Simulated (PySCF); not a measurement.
**Spectroscopy problems**

All values are calculated (PySCF): structure optimised with GFN2-xTB, shielding tensors at PBE0/pcSseg-1 (GIAO). No solvent, one conformer, non-relativistic, fast rotation and ring inversion assumed for equivalent nuclei.

Shifts are taken against calculated references (same method and geometry level): $^{1}$H and $^{13}$C against TMS. Splittings of carbon signals by F and P are missing where no couplings were computed. Where no couplings were computed, multiplicities follow the n + 1 count of equivalent neighbours, and m marks all less simple cases (inequivalent or close neighbours, rings, F or P nearby). Shifts are as computed. Against solution values, carbons near 30 ppm lie about +3 ppm off and those near 130 ppm about +5 ppm. Of 1211 compounds with measured shifts, 218 miss one by over three times the rms of a fit or turn the order of signals round; such compounds aren't used in these exercises.

Task: C7H11OP. $^{1}$H NMR (400 MHz, computed): δ 6.63 (m, 1H), 5.13 (m, 1H), 3.89 (s, 3H), 2.16 (s, 3H), 1.25 (m, 3H). $^{13}$C{$^{1}$H} NMR (computed): δ 170.9 (C), 151.2 (C), 142.8 (CH), 105.7 (CH), 57.5 (CH3), 19.1 (CH3), 15.3 (CH3). Identify the compound.

Result: SMILES c1c(OC)c(C)cp1C. 7 carbon signals for 7 carbons: no two carbons are equivalent. Carbon types of the structure: 2 × C, 2 × CH, 3 × CH3, which accounts for all hydrogens. δC 170.9, 151.2: unsaturated ring carbon. δC 142.8, 105.7: unsaturated ring CH. δC 57.5: methyl carbon bonded to O; the inductive effect lowers its shielding. δH 3.89: hydrogen on a methyl carbon bonded to O; its carbon carries O, which withdraws density.

This is the structure that produced the data.

Task: C4H6O4. $^{1}$H NMR (300 MHz, computed): δ 4.02 (s, 6H). $^{13}$C{$^{1}$H} NMR (computed): δ 164.3, 55.1. Identify the compound.

Result: dimethyl oxalate (SMILES O=C(OC)C(=O)OC). Rings plus π bonds: 2 (no ring in the answer). 2 carbon signals for 4 carbons: some carbons are equivalent by symmetry or fast rotation. Carbon types of the structure: 2 × C, 2 × CH3, which accounts for all hydrogens. δC 164.3: ester carbonyl carbon; it is a carbonyl in resonance with an O or N lone pair, the region of acids, esters and amides. δC 55.1: methyl carbon bonded to O; deshielded by the electronegative neighbour. δH 4.02: hydrogen on a methyl carbon bonded to O; its carbon carries O, an electronegative neighbour.

This is the structure that produced the data.

Timing: of two timed runs behind this (PBE0/pcSseg-1 NMR shielding; inputs of 14 to 20 atoms), the shorter took 53 s of wall time and the longer 2 min, on one thread (processor not recorded).
